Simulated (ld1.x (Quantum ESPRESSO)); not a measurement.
## How hard is this Cm (Z = 96) TM semilocal potential?

Cm (Z = 96), norm-conserving Troullier–Martins (semilocal form), made with ld1.x (Quantum ESPRESSO) 7.5 (PBEsol, scalar-relativistic). Core [Xe] 4f14 5d10, reference 5f7 6s2 6p6 6d1.5 7s1.5 7p0. Waves: 6s (bound): rc 1.50 bohr; 6p (bound): rc 1.55 bohr; 6d (bound): rc 2.40 bohr; 5f (bound): rc 1.00 bohr. Local part: the f channel. Core correction: none.

Occupied shells without a wave of their own: 7s. They enter only through the test configuration that unscreens the potential.

The pseudo-atom Hamiltonian at the reference potential is diagonalised in spherical Bessel functions j_l(qr) that vanish at 20 bohr, with q² up to the cutoff. All-electron valence levels (Ry): 6s -4.0930, 7s -0.3245, 6p -1.8810, 7p -0.0767, 6d -0.1341, 5f -0.4709.

Task: How do the lowest levels (Ry) of each channel move with the cutoff, and are there ghosts?

Result:

```json
{"cutoff (Ry)": "8", "s #1": "-3.3011", "s #2": "-0.2397", "s #3": "0.0090", "p #1": "-1.7497", "p #2": "-0.0683", "p #3": "0.0588", "d #1": "-0.1239", "d #2": "0.0520", "f #1": "0.0962", "f #2": "0.2093", "Σ f·Δε (mRy)": "6493.1"}
{"cutoff (Ry)": "15", "s #1": "-3.8171", "s #2": "-0.2908", "s #3": "0.0020", "p #1": "-1.7886", "p #2": "-0.0705", "p #3": "0.0580", "d #1": "-0.1338", "d #2": "0.0512", "f #1": "0.0961", "f #2": "0.2087", "Σ f·Δε (mRy)": "5135.6"}
{"cutoff (Ry)": "21", "s #1": "-4.0197", "s #2": "-0.3203", "s #3": "-0.0018", "p #1": "-1.8433", "p #2": "-0.0737", "p #3": "0.0570", "d #1": "-0.1340", "d #2": "0.0512", "f #1": "0.0961", "f #2": "0.2084", "Σ f·Δε (mRy)": "4357.8"}
{"cutoff (Ry)": "35", "s #1": "-4.0448", "s #2": "-0.3261", "s #3": "-0.0026", "p #1": "-1.8762", "p #2": "-0.0761", "p #3": "0.0562", "d #1": "-0.1341", "d #2": "0.0512", "f #1": "0.0960", "f #2": "0.2060", "Σ f·Δε (mRy)": "4100.2"}
{"cutoff (Ry)": "45", "s #1": "-4.0679", "s #2": "-0.3278", "s #3": "-0.0028", "p #1": "-1.8775", "p #2": "-0.0761", "p #3": "0.0562", "d #1": "-0.1341", "d #2": "0.0512", "f #1": "0.0956", "f #2": "0.1941", "Σ f·Δε (mRy)": "4041.4"}
{"cutoff (Ry)": "60", "s #1": "-4.0894", "s #2": "-0.3305", "s #3": "-0.0031", "p #1": "-1.8803", "p #2": "-0.0763", "p #3": "0.0561", "d #1": "-0.1341", "d #2": "0.0512", "f #1": "0.0139", "f #2": "0.0973", "Σ f·Δε (mRy)": "3405.3"}
{"cutoff (Ry)": "90", "s #1": "-4.0915", "s #2": "-0.3309", "s #3": "-0.0031", "p #1": "-1.8808", "p #2": "-0.0763", "p #3": "0.0561", "d #1": "-0.1341", "d #2": "0.0512", "f #1": "-0.3128", "f #2": "0.0964", "Σ f·Δε (mRy)": "1110.0"}
{"cutoff (Ry)": "110", "s #1": "-4.0927", "s #2": "-0.3310", "s #3": "-0.0032", "p #1": "-1.8810", "p #2": "-0.0763", "p #3": "0.0561", "d #1": "-0.1341", "d #2": "0.0512", "f #1": "-0.4113", "f #2": "0.0964", "Σ f·Δε (mRy)": "417.5"}
{"cutoff (Ry)": "160", "s #1": "-4.0930", "s #2": "-0.3310", "s #3": "-0.0032", "p #1": "-1.8810", "p #2": "-0.0763", "p #3": "0.0561", "d #1": "-0.1341", "d #2": "0.0512", "f #1": "-0.4670", "f #2": "0.0964", "Σ f·Δε (mRy)": "26.9"}
{"cutoff (Ry)": "200", "s #1": "-4.0930", "s #2": "-0.3310", "s #3": "-0.0032", "p #1": "-1.8810", "p #2": "-0.0763", "p #3": "0.0561", "d #1": "-0.1341", "d #2": "0.0512", "f #1": "-0.4706", "f #2": "0.0964", "Σ f·Δε (mRy)": "1.8"}
{"cutoff (Ry)": "300", "s #1": "-4.0930", "s #2": "-0.3310", "s #3": "-0.0032", "p #1": "-1.8810", "p #2": "-0.0763", "p #3": "0.0561", "d #1": "-0.1341", "d #2": "0.0512", "f #1": "-0.4708", "f #2": "0.0964", "Σ f·Δε (mRy)": "0.2"}
{"cutoff (Ry)": "400", "s #1": "-4.0930", "s #2": "-0.3310", "s #3": "-0.0032", "p #1": "-1.8810", "p #2": "-0.0763", "p #3": "0.0561", "d #1": "-0.1341", "d #2": "0.0512", "f #1": "-0.4708", "f #2": "0.0964", "Σ f·Δε (mRy)": "0.0"}
```

Result: no extra level below or beside the all-electron valence levels (s, p, d, f tested); the semilocal form is local in each channel, so this says nothing of the separable form that plane-wave codes build from it; 10 mRy is reached at 180 Ry and 1 mRy at 230 Ry.

2 of 7 tests not solved or not reliable.

Cost: the calculation behind this took 7.4 s (wall time) on one thread (processor not recorded).
